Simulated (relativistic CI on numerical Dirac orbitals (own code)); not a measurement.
## Electric-dipole transitions in Rg¹¹⁰⁺

Calculated at this level of theory: Dirac equation for one electron, model QED (radiative potential, 1s self-energy scaled to tabulated hydrogen-like ionisation energies) (own radial code, finite nucleus).

Configuration list: 1s, 2s, 2p, 3s, 3p, 3d, 4s, 4p, 4d, 4f, 5s, 5p, 5d, 5f, 5g, 6s, 6p, 6d. Levels of other configurations are missing.

```tsv
λ vac (Å)	Lower	Upper	A (s⁻¹)	log gf	S velocity/length
0.0749	1s ²S1/2 [1]	2p ²P°3/2 [4]	7.51e+16	-0.60	1.00
0.0808	1s ²S1/2 [1]	2p ²P°1/2 [2]	1.01e+17	-0.71	1.00
0.2773	2p ²P°1/2 [2]	4d ²D3/2 [12]	4.12e+15	-0.72	1.00
0.3441	2p ²P°1/2 [2]	3d ²D3/2 [7]	1.05e+16	-0.13	1.00
0.3755	2p ²P°3/2 [4]	4d ²D5/2 [15]	3.13e+15	-0.40	1.00
0.3862	2s ²S1/2 [3]	3p ²P°1/2 [5]	6.31e+15	-0.55	1.00
0.5003	2p ²P°3/2 [4]	3d ²D5/2 [9]	9.51e+15	0.33	1.00
0.5163	2p ²P°3/2 [4]	3d ²D3/2 [7]	1.56e+15	-0.60	1.00
0.6036	2p ²P°3/2 [4]	3s ²S1/2 [6]	2.41e+15	-0.58	1.00
0.9633	3d ²D3/2 [7]	5f ²F°5/2 [21]	7.38e+14	-0.21	1.00
0.9638	3p ²P°3/2 [8]	5d ²D5/2 [22]	5.29e+14	-0.35	1.00
1.0118	3p ²P°1/2 [5]	4d ²D3/2 [12]	6.02e+14	-0.43	1.00
1.0178	3d ²D5/2 [9]	5f ²F°7/2 [24]	6.92e+14	-0.07	1.00
1.0626	2s ²S1/2 [3]	2p ²P°3/2 [4]	8.59e+14	-0.24	1.00
1.1612	3s ²S1/2 [6]	4p ²P°1/2 [10]	7.99e+14	-0.49	1.00
1.3767	3d ²D3/2 [7]	4f ²F°5/2 [14]	2.11e+15	0.56	1.00
1.3776	3p ²P°3/2 [8]	4d ²D5/2 [15]	1.04e+15	0.25	1.00
1.4778	3d ²D5/2 [9]	4f ²F°7/2 [16]	2.07e+15	0.74	1.00
1.7130	3p ²P°3/2 [8]	4s ²S1/2 [11]	6.44e+14	-0.25	1.00
1.9693	4p ²P°3/2 [13]	6d ²D5/2 [30]	1.30e+14	-0.34	1.00
2.6275	4s ²S1/2 [11]	5p ²P°1/2 [17]	1.76e+14	-0.44	1.00
2.9575	4d ²D3/2 [12]	5f ²F°5/2 [21]	3.73e+14	0.47	1.00
2.9593	4p ²P°3/2 [13]	5d ²D5/2 [22]	2.09e+14	0.22	1.00
3.1446	4f ²F°5/2 [14]	5g ²G7/2 [23]	6.45e+14	0.88	1.00
3.1453	4d ²D5/2 [15]	5f ²F°7/2 [24]	3.92e+14	0.67	1.00
3.2315	4f ²F°7/2 [16]	5g ²G9/2 [25]	6.44e+14	1.00	1.00
3.4686	3p ²P°1/2 [5]	3d ²D3/2 [7]	1.10e+14	-0.10	1.00
3.5624	3s ²S1/2 [6]	3p ²P°3/2 [8]	1.43e+14	0.04	1.00
3.7541	4p ²P°3/2 [13]	5s ²S1/2 [18]	2.09e+14	-0.05	1.00
3.7737	4d ²D3/2 [12]	5p ²P°1/2 [17]	1.18e+14	-0.30	1.00
5.4542	5p ²P°3/2 [20]	6d ²D5/2 [30]	6.05e+13	0.21	1.00
7.0163	5p ²P°3/2 [20]	6s ²S1/2 [27]	8.15e+13	0.08	1.00
7.0557	5d ²D3/2 [19]	6p ²P°1/2 [26]	5.38e+13	-0.10	1.00
8.4103	4p ²P°1/2 [10]	4d ²D3/2 [12]	3.31e+13	0.15	1.00
8.6324	4s ²S1/2 [11]	4p ²P°3/2 [13]	3.47e+13	0.19	1.00
16.312	3p ²P°3/2 [8]	3d ²D5/2 [9]	1.43e+12	-0.47	1.00
16.782	5p ²P°1/2 [17]	5d ²D3/2 [19]	1.14e+13	0.29	1.00
17.218	5s ²S1/2 [18]	5p ²P°3/2 [20]	1.12e+13	0.30	1.00
29.507	6p ²P°1/2 [26]	6d ²D3/2 [28]	4.64e+12	0.38	1.00
30.265	6s ²S1/2 [27]	6p ²P°3/2 [29]	4.41e+12	0.38	1.01
37.870	4d ²D3/2 [12]	4f ²F°5/2 [14]	2.92e+11	-0.42	1.00
38.099	4p ²P°3/2 [13]	4d ²D5/2 [15]	4.81e+11	-0.20	1.00
73.853	5d ²D3/2 [19]	5f ²F°5/2 [21]	1.41e+11	-0.16	1.00
74.274	5p ²P°3/2 [20]	5d ²D5/2 [22]	1.79e+11	-0.05	1.00
128.56	6p ²P°3/2 [29]	6d ²D5/2 [30]	7.60e+10	0.05	1.00
```

Terms are leading LS components. Brackets give the number of a level in order of energy, since labels repeat. The list gives strong lines, with weight on those to low levels. Levels whose partners in the same complex of configurations lie outside the list can be far off, and so can their lines. Rates are taken at the computed energies, electric ones in the length gauge. A velocity-to-length ratio far from 1 marks an uncertain rate.

A run of the calculation behind this took 1.6 s of wall time on one thread (processor not recorded).
